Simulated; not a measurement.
K (SMILES [K+]), charge +1, singlet.

Here is a job for the program.
Input:
```yaml
crystal:
  periodic: [false, false, false]
  atoms:
    - {symbol: K, position_ang: [0.00000000, 0.00000000, 0.00000000]}
basis:
  gaussian:
    orbitals: 6-31G*
hamiltonian:
  xc: {name: wB97X-V}
total_charge: 1
accuracy: high
```

Q: Estimate the number of basis functions that the program with WB97X-V/6-31G* returns for this input.

A: 35

Q: What total energy does WB97X-V/6-31G* give?

A: -599.6340 Eh
